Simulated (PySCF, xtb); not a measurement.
B(H)3(SH2) (BH5S), SMILES B.S (of its parts, which are bonded in the computed structure), neutral, multiplicity 1.

GFN2-xTB run with xtb 6.7.1 at its own geometry gives an orbital gap of 4.44 eV and a dipole moment of 3.86 D.

Geometry optimised at PBE0-D3(BJ)/def2-TZVP.

**Question.** What does PySCF with B3LYP/def2-TZVPD give? (An estimate is asked for; the answer gives what the named calculation found.)

**Answer.** gap 7.28 eV (levels -8.19 and -0.91 eV), dipole 3.76 D.
